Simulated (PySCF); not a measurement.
I$_{3}$In (SMILES [I][In]([I])[I]), singlet, at a GFN2-xTB geometry (such geometries of metal compounds can be far from the true shape) (core potentials on I, In).

The PySCF input:
```python
from pyscf import gto, scf, dft

mol = gto.M(
    atom='''
In   -0.00000000   -0.00000000    0.00000000
I     2.54499834   -0.41292967   -0.80803752
I    -0.93309036   -1.23964966    2.21202695
I    -1.61190798    1.65257933   -1.40398942
''',
    basis='def2-svp',
    ecp={'I': 'def2-svp', 'In': 'def2-svp'},
    verbose=4,
)

mf = dft.RKS(mol)
mf.xc = 'pbe0'
mf.kernel()
```

Q: What does this run give for the HOMO-LUMO gap, total energy, Mulliken (on the basis functions themselves) charges in atom order, HOMO energy, number of basis functions, dipole moment?

A: 
HOMO-LUMO gap: 4.36 eV
total energy: -1083.441037 Ha
Mulliken (on the basis functions themselves) charges in atom order: In1 0.50, I2 -0.17, I3 -0.17, I4 -0.17
HOMO energy: -7.80 eV
number of basis functions: 104
dipole moment: 0.00 D
